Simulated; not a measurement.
Values are calculated unless marked as measured or tabulated.
Task: The mean radii <r> (bohr) of the occupied orbitals of an atom or ion are listed with their occupations. Level of theory: Dirac Kohn-Sham, B86b exchange with PBE correlation, spin-unpolarised, spherical densities, point nucleus (a radial shooting solver on a logarithmic mesh with Libxc functionals).

orbital  occ.      <r>
1s1/2       2  0.01479
2s1/2       2  0.06144
2p1/2       2  0.05010
2p3/2       4  0.05966
3s1/2       2   0.1598
3p1/2       2   0.1506
3p3/2       4   0.1679
3d3/2       4   0.1453
3d5/2       6   0.1505
4s1/2       2   0.3499
4p1/2       2   0.3495
4p3/2       4   0.3849
4d3/2       4   0.3850
4d5/2       6   0.3960
4f5/2       6   0.3944
4f7/2       8   0.4001
5s1/2       2   0.7504
5p1/2       2   0.7893
5p3/2       4   0.8717
5d3/2       4    1.015
5d5/2       6    1.048
6s1/2       2    1.749
6p1/2       2    2.016
6p3/2       3    2.289
7s1/2       1    4.994
6d3/2       1    4.635

Name the element and its charge. Open shells, if any, fill j = l - 1/2 first.

Result: Z = 87, francium, charge 0: Fr in [Hg] 6p5 7s1 6d1. The 1s radius gives Z: for a bare nucleus <r> = (2 gamma + 1)/(2Z) with gamma = sqrt(1 - (Z/c)^2), 0.01463 bohr for Z = 87, and screening makes it slightly larger (0.01479 here). The occupations add up to 87, and the charge is Z minus that.

Run time: the run behind this took 0.32 s of wall time on one thread (processor not recorded).
